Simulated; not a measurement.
Sn+, configuration [Kr] 4d9 5s2 5p1 5d1 (not the ground configuration). All-electron calculation, scalar-relativistic Kohn-Sham, BLYP, spin-polarised, spherical densities, finite nucleus; open shells are filled with parallel spins first (spin-orbit coupling, left out, can overturn this in heavy ions); Fermi nuclear charge, rms radius 4.6519 fm. Program: a radial shooting solver on a logarithmic mesh with Libxc functionals.

Local quantities along the radius. ELF = 1/(1 + alpha^2) is the electron localisation function; alpha = (tau - tau_W)/tau_unif compares the Pauli kinetic energy density with that of the uniform gas (summed over spins). tau is taken from the large components.

```
   r/bohr * ELF (the largest magnitude, 0.999, reaches the edge; | marks zero)
 0.002966 |                                                      *
 0.004052 |                                                      *
 0.005491 |                                                      *
 0.007502 |                                                      *
  0.01025 |                                                      *
  0.01389 |                                                     *
  0.01898 |                                                   *
  0.02572 |                                         *
  0.03513 |                      *
    0.048 |                 *
  0.06505 |                               *
  0.08887 |                                         *
   0.1204 |                                 *
   0.1645 |                *
   0.2248 |                              *
   0.3047 |                                         *
   0.4162 |                          *
   0.5641 |           *
   0.7706 |                                       *
    1.053 |                                     *
    1.427 |                   *
    1.949 |               *
    2.642 |                       *
    3.609 |          *
     4.93 |   *
    6.682 | *
    9.129 *
    12.37 *
```

On this mesh the ELF has minima near r = 0.041, 0.16, 0.56, 1.7 bohr, which separate the shells, and maxima near 0.089 (0.76), 0.30 (0.77), 0.90 (0.76), 2.6 (0.43).

Timing: the calculation behind this took 0.36 s of wall time on one thread of Arm Neoverse N1. The host was shared with other jobs, which can slow a run.
